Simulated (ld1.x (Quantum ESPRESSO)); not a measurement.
# Pseudopotential generation for Pa: TM, LDA (PZ), scalar-relativistic.

```json
{
  "Element": "protactinium (Pa)",
  "Generator": "ld1.x (Quantum ESPRESSO) 7.5",
  "Type": "norm-conserving Troullier–Martins (Kleinman–Bylander form)",
  "Functional": "LDA (PZ)",
  "Relativity": "scalar-relativistic",
  "Frozen core": "[Xe] 4f14 5d10",
  "Valence charge": "13",
  "Reference configuration": "5f2 6s2 6p6 6d1 7s2 7p0",
  "Partial waves": "6p (bound): rc 1.75 bohr; 6d (bound): rc 2.45 bohr; 5f (bound): rc 1.15 bohr; 6s (bound): rc 2.30 bohr",
  "Local potential": "the s channel",
  "Core correction": "a·sin(br)/r model core inside 0.65 bohr"
}
```

Occupied shells without a wave of their own: 7s. They enter only through the test configuration that unscreens the potential, and ld1.x also counts them in the model core charge.

All-electron outer shells of the reference configuration (LDA (PZ), scalar-relativistic, ld1.x):

| shell | level (eV) | outermost node (bohr) | outermost maximum (bohr) |
| --- | --- | --- | --- |
| 5p | -196.88 | 0.41 | 0.71 |
| 5d | -93.14 | 0.43 | 0.82 |
| 6s | -45.90 | 0.80 | 1.39 |
| 6p | -22.53 | 0.91 | 1.65 |
| 7s | -4.33 | 1.79 | 3.54 |
| 6d | -2.51 | 1.10 | 2.49 |
| 5f | -2.50 | 0.45 | 1.11 |
| 7p | -1.24 | 2.27 | 5.02 |

Q: Tests: 5f2 6s2 6p6 6d1 7s1 7p0; 5f2 6s2 6p6 6d1 7s0 7p0; 5f2 6s2 6p6 6d0 7s0 7p0; 5f2 6s2 6p6 6d2 7s0 7p0; 5f2 6s2 6p6 6d1.5 7s1.5 7p0; 5f2 6s2 6p6 6d1 7s1.5 7p0; 5f2 6s2 6p5 6d1 7s2 7p0. Which has the largest error in its energy relative to the reference configuration, and how large is it?

A: 5f2 6s2 6p5 6d1 7s2 7p0, with +2810 meV (all-electron minus pseudo) on +26.83 eV.

A Bessel basis up to 400 Ry misses an occupied level by 0.10 Ry, so cutoffs and ghosts were not judged. The potential misses its own reference levels by up to 2.5 eV, so it is not fit for use. ld1.x takes every shell without a wave as core, so the model core holds the 7s electrons as well and exchange and correlation see them twice. This cancels in the reference configuration, but the file is broken for other ones, and its errors say nothing about a proper core correction.

Cost: the run behind this took 3.6 s on one thread (processor not recorded).
